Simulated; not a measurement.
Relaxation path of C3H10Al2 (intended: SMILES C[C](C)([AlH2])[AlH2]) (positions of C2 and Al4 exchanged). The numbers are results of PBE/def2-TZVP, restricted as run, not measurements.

SMILES: [AlH2][C](C)([AlH2])C
```xyz
15

C      0.2175    -0.1462     1.5407
C      1.6788     0.5877    -0.8728
C     -0.4286    -1.4004    -0.5460
Al    -0.0071    -0.0427     0.0278
Al    -1.4210     1.3350    -0.3622
H      1.0144    -0.8874     1.7661
H      0.5231     0.8359     1.9621
H     -0.7146    -0.4716     2.0512
H     -0.5929    -1.3310    -1.6432
H      0.3569    -2.1636    -0.3570
H     -1.3721    -1.7472    -0.0720
H      3.0096    -0.2866    -0.7593
H      1.6888     1.9572    -1.6942
H     -2.7442     0.9158    -1.1507
H     -1.2086     2.8452     0.1097
```
Charge 0, spin multiplicity 1.

Energy above the end point at the optimiser's evaluations (trial steps that it rejected included):

(evaluation, kcal/mol): (1, 360.26); (3, 129.85); (5, 84.68); (7, 70.88); (9, 60.83); (12, 38.70); (14, 14.25); (16, 6.61); (18, 2.83); (20, 1.44); (22, 0.70); (24, 0.50); (26, 0.13); (28, 0.10); (30, 0.05); (33, 0.02); (35, 0.01); (37, 0.00); (39, 0.00); (41, 0.00)

Distances along the way (Å):

```json
[
 {"evaluation": "1", "C1–C2": "2.92", "C2–C3": "2.92", "Al4–H12": "3.13", "Al4–H13": "3.14"},
 {"evaluation": "9", "C1–C2": "3.38", "C2–C3": "3.46", "Al4–H12": "2.64", "Al4–H13": "2.73"},
 {"evaluation": "17", "C1–C2": "3.37", "C2–C3": "3.44", "Al4–H12": "2.58", "Al4–H13": "2.66"},
 {"evaluation": "25", "C1–C2": "3.41", "C2–C3": "3.41", "Al4–H12": "2.51", "Al4–H13": "2.55"},
 {"evaluation": "33", "C1–C2": "3.40", "C2–C3": "3.41", "Al4–H12": "2.53", "Al4–H13": "2.51"},
 {"evaluation": "41", "C1–C2": "3.41", "C2–C3": "3.40", "Al4–H12": "2.51", "Al4–H13": "2.52"}
]
```

Outcome: it rearranges, SMILES [CH3][Al]([CH3])[CH2][AlH2]; very flat minimum (lowest mode 19 cm⁻¹; its symmetry is not resolved) (C1). The intended structure (SMILES C[C](C)([AlH2])[AlH2]) lies 34.6 kcal/mol higher at this level.
